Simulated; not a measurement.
The numbers below are computed, except where a source is named.
Nd I, 60 electrons, occupied as [Kr] 4d10 4f4 5s1 5p6 6s2 7s1 (not the ground configuration).

Level of theory: Dirac Kohn-Sham, PBEsol, spin-unpolarised, spherical densities, point nucleus; open shells fill j = l - 1/2 first (a radial shooting solver on a logarithmic mesh with Libxc functionals).

Energy parts (eV):
part                      energy
total                 -261903.92
kinetic                282447.49
electron-nucleus      -639590.42
Hartree                101203.68
exchange-correlation    -5964.67

Orbitals (lengths in bohr, moments of r in powers of bohr):
orbital,occ.,eigenvalue (eV),<r^2>,<r^4>
1s1/2,2,-43353.07,0.0007602,1.528e-06
2s1/2,2,-7016.317,0.01198,0.0002482
2p1/2,2,-6638.834,0.008754,0.0001552
2p3/2,4,-6119.079,0.01000,0.0001967
3s1/2,2,-1528.312,0.08102,0.009945
3p1/2,2,-1367.109,0.07602,0.009176
3p3/2,4,-1263.364,0.08339,0.01097
3d3/2,4,-982.5150,0.06762,0.008224
3d5/2,6,-960.0783,0.06970,0.008694
4s1/2,2,-310.4184,0.4169,0.2532
4p1/2,2,-249.6188,0.4433,0.2946
4p3/2,4,-227.1004,0.4843,0.3515
4d3/2,4,-127.1799,0.5717,0.5339
4d5/2,6,-123.2037,0.5882,0.5653
4f5/2,4,-10.0711,1.417,5.742
4f7/2,0,-9.6468,1.457,6.120
5s1/2,1,-48.1804,2.374,8.282
5p1/2,2,-31.5632,2.992,13.67
5p3/2,4,-28.3251,3.308,16.75
6s1/2,2,-6.7564,16.10,388.9
6p1/2,0,-3.6397,25.51,1044
6p3/2,0,-3.2984,28.52,1310
7s1/2,1,-1.3084,106.5,15700

The highest occupied level is 7s1/2 at -1.308 eV. The configuration is held as typed, so some empty levels lie below it. The density falls to 0.001 e/bohr^3 at r = 5.02 bohr. Summed over all electrons, <r^2> = 176.9 bohr^2, which gives a Langevin (diamagnetic) susceptibility term of -140 x 10^-6 cm^3/mol.

Timing: the run behind this took 0.24 s on one thread (processor not recorded).
